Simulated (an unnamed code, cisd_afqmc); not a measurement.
Species: BPH$_{4}$, charge 0, singlet. BPH4 (SMILES BP).
B3LYP-D3(BJ)/def2-TZVP minimum from the unnamed code:
```xyz
6

B      0.0820    -0.4263    -1.2254
H     -0.6940    -0.0338    -2.0361
H      0.8531    -1.2898    -1.4957
P     -0.0924     0.1193     0.5419
H     -0.4032     1.4915     0.4814
H      1.2204     0.1734     1.0485
```

Atomisation energy term by term, kcal/mol (programs: unnamed code, cisd_afqmc). Open shells are spin-unrestricted; no spin-orbit coupling. Cores are frozen in correlated methods. Rows without X2C or -DK are non-relativistic. The Monte Carlo rows (phaseless AFQMC, CISD trial, step 0.005/hartree) carry one-sigma bars that omit the constraint's bias. Outlying blocks are dropped, and bars are widened where a walk drifts. Over all cases where full CI ran beside it in this data, AFQMC minus full CI had a median of +0.1 mEh and passed +0.4 mEh in a tenth of the cases. CBS(X,Y): correlation extrapolated as X^-3, Hartree-Fock from the larger set (Q,5: extrapolated as (X+1)exp(-9√X)). A bracket is a step between two methods taken in the basis named. '+ core + X2C': CCSD(T) terms for core correlation (cc-pwCVTZ, 1s frozen past Ne) and scalar relativity (cc-pVTZ-DK). For partners of very few electrons the exact lower level stands in for a higher one.

```json
[
 {"term": "Hartree-Fock", "basis": "CBS(cc-pV(Q+d)Z,cc-pV(5+d)Z)", "kcal/mol": "316.74"},
 {"term": "CCSD correlation", "basis": "CBS(cc-pV(Q+d)Z,cc-pV(5+d)Z)", "kcal/mol": "95.17"},
 {"term": "(T)", "basis": "CBS(cc-pV(Q+d)Z,cc-pV(5+d)Z)", "kcal/mol": "4.61"},
 {"term": "CCSDT(Q) - CCSD(T)", "basis": "cc-pV(T+d)Z", "kcal/mol": "0.32"},
 {"term": "CCSDTQ - CCSDT(Q)", "basis": "cc-pV(D+d)Z", "kcal/mol": "-0.01"},
 {"term": "core correlation", "basis": "cc-pwCVTZ", "kcal/mol": "1.52"},
 {"term": "scalar relativity", "basis": "X2C, cc-pVTZ-DK", "kcal/mol": "-0.63"},
 {"term": "minus zero-point energy", "basis": "B3LYP-D3(BJ)/def2-TZVP, harmonic", "kcal/mol": "-23.62"},
 {"term": "sum: D0", "basis": "", "kcal/mol": "394.1"}
]
```

The step beyond CCSD(T) by other levels: CCSDTQ in cc-pV(D+d)Z 0.44; AFQMC/CISD in cc-pV(D+d)Z 0.65 ± 0.19; CCSDT(Q) in cc-pV(D+d)Z 0.46 kcal/mol.
